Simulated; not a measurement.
## A basis-limit estimate, worked out

An elementary step of C₂H₅AlCl₂, closed shell (C₂H₅AlCl₂ ([CH3][CH2][Al]([Cl])[Cl]) → AlHCl₂ ([Cl][AlH][Cl]) + C₂H₄ (C=C); Al–C, C–H broken or loosened, Al–H formed or tightened). “Start” and “end” are the PBE0-D4/def2-TZVP structures reached by relaxing down either side of its saddle point, with the molecules still in contact.

Basis: def2-TZVPP and def2-QZVPP; cores frozen in the correlated methods.

Energies in eV:

| quantity | end | start |
| --- | --- | --- |
| Hartree–Fock, triple zeta (X = 3) | -33735.46633 | -33736.36008 |
| Hartree–Fock, quadruple zeta (X = 4) | -33736.45193 | -33737.34163 |
| MP2 correlation, X = 3 | -21.58935 | -21.75868 |
| MP2 correlation, X = 4 | -23.44308 | -23.60831 |
| CCSD(T) correlation, X = 3 | -24.23644 | -24.32415 |

Question: Work out the step energy at the basis limit: extrapolate Hartree–Fock as E(X) = E∞ + A exp(−7.88 √X) and the MP2 correlation as E(X) = E∞ + B X^−2.97 (the exponents that Neese and Valeev fitted for def2-TZVPP and QZVPP), then add CCSD(T) − MP2 in triple zeta.

Answer: Each step is linear, so take the differences first (end − start): Hartree–Fock 0.89375 (X = 3) and 0.88970 (X = 4); MP2 correlation 0.16933 and 0.16523; CCSD(T) correlation 0.08771.
Two points give E∞ = E(4) + w [E(4) − E(3)], with w = 1/(exp(7.88 (2 − √3)) − 1) = 0.1377 for Hartree–Fock and w = 1/((4/3)^2.97 − 1) = 0.7407 for the correlation.
Hartree–Fock: 0.88970 + 0.1377 × (-0.00405) = 0.8891 eV.
MP2 correlation: 0.16523 + 0.7407 × (-0.00410) = 0.1622 eV.
CCSD(T) − MP2: 0.08771 − 0.16933 = -0.0816 eV.
Sum: 0.8891 + 0.1622 + (-0.0816) = 0.9697 eV, or 22.36 kcal/mol. Plain CCSD(T) in triple zeta gives 0.9815 eV, so the larger basis shifts the result by -0.0118 eV.

No T1 diagnostic of these runs exceeds 0.013.

Such eliminations are a main way in which metal alkyl precursors decompose in metal-organic vapour deposition.

Labels in which every atom is bracketed show which atoms are joined, not bond orders.

For scale, one of the runs: CCSD(T)/def2-TZVPP, 258 basis functions, launched by `dft run in.yaml --threads 4 --pin off --events-out ev --progress --plain --max-ram 9574MiB`. Time: 3 min of wall clock on 4 CPU threads of an Intel Xeon; the host was shared. Peak host memory: 5.5 GiB.
